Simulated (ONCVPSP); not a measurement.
PBE ONCV dataset for einsteinium, fully relativistic all-electron reference.

The input file (ONCVPSP 4.0.1):

```
# ATOM AND REFERENCE CONFIGURATION
# atsym  z   nc   nv     iexc    psfile
  Es 99.00   12    4        4      upf
#
#   n    l    f
    1    0    2.00
    2    0    2.00
    2    1    6.00
    3    0    2.00
    3    1    6.00
    3    2   10.00
    4    0    2.00
    4    1    6.00
    4    2   10.00
    4    3   14.00
    5    0    2.00
    5    1    6.00
    5    2   10.00
    5    3   10.00
    6    0    2.00
    6    1    6.00
#
# PSEUDOPOTENTIAL AND OPTIMIZATION
# lmax
    3
#
#   l,   rc,      ep,       ncon, nbas, qcut
    0    2.10    0.00    4    9    5.90
    1    2.00    0.00    5    8    7.60
    2    1.05    0.00    4    8   18.10
    3    1.30    0.00    3    8   11.70
#
# LOCAL POTENTIAL
# lloc, lpopt,  rc(5),   dvloc0
    4    5    0.70    4.00
#
# VANDERBILT-KLEINMAN-BYLANDER PROJECTORs
# l, nproj, debl
    0    2    0.40
    1    1    0.70
    2    2    0.90
    3    1    2.10
#
# MODEL CORE CHARGE
# icmod, fcfact, rcfact
    4    0.65    0.00
#
# LOG DERIVATIVE ANALYSIS
# epsh1, epsh2, depsh
   -7.00    5.00    0.04
#
# OUTPUT GRID
# rlmax, drl
    6.00    0.01
#
# TEST CONFIGURATIONS
# ncnf
    4
# nvcnf
#   n    l    f
    5
    5    2   10.00
    5    3   11.00
    6    0    2.00
    6    1    6.00
    7    0    2.00
#
    5
    5    2   10.00
    5    3   11.00
    6    0    2.00
    6    1    6.00
    7    0    1.00
#
    4
    5    2   10.00
    5    3   11.00
    6    0    2.00
    6    1    6.00
#
    5
    5    2   10.00
    5    3   11.00
    6    0    2.00
    6    1    6.00
    7    1    2.00
#
```

Command:

```bash
oncvpspr.x < Es.dat > Es.out
```

Output (shortened: citation, most of the input echo, consistency checks and plot data are left out):

```
[... start of the log left out ...]

    Fraction of norm inside rc  0.966769
    Optimizing pswf for qcut=   5.90 a_B^-1,  ecut=  17.39 Ha
    Residual kinetic energy error=  3.53D-06 Ha

    Energy error per electron        Cutoff
         Ha          eV             Ha
         0.01000     0.27211        9.20
         0.00100     0.02721       12.38
         0.00010     0.00272       14.54
         0.00001     0.00027       16.74

Calculating optimized projector #   2

 for l=   0

    Fraction of norm inside rc  0.072846
    Optimizing pswf for qcut=   5.90 a_B^-1,  ecut=  17.39 Ha
    Residual kinetic energy error=  1.06D-05 Ha

    Energy error per electron        Cutoff
         Ha          eV             Ha
         0.01000     0.27211        8.23
         0.00100     0.02721       12.33
         0.00010     0.00272       15.10
         0.00001     0.00027       17.68

Calculating optimized projector #   1

 for l=   1

    Fraction of norm inside rc  0.771497
    Optimizing pswf for qcut=   7.61 a_B^-1,  ecut=  28.93 Ha
    Residual kinetic energy error=  2.46D-06 Ha
 ERROR pspot:  first pseudo wave function has node,          program will stop
 ERROR pspot: try changing psp parameters for this l
```

The run stopped because the optimised pseudo-wave of the first projector has a node, so the radial equation cannot be inverted for a potential.

The run took about 0.81 s on one core of a shared server CPU.
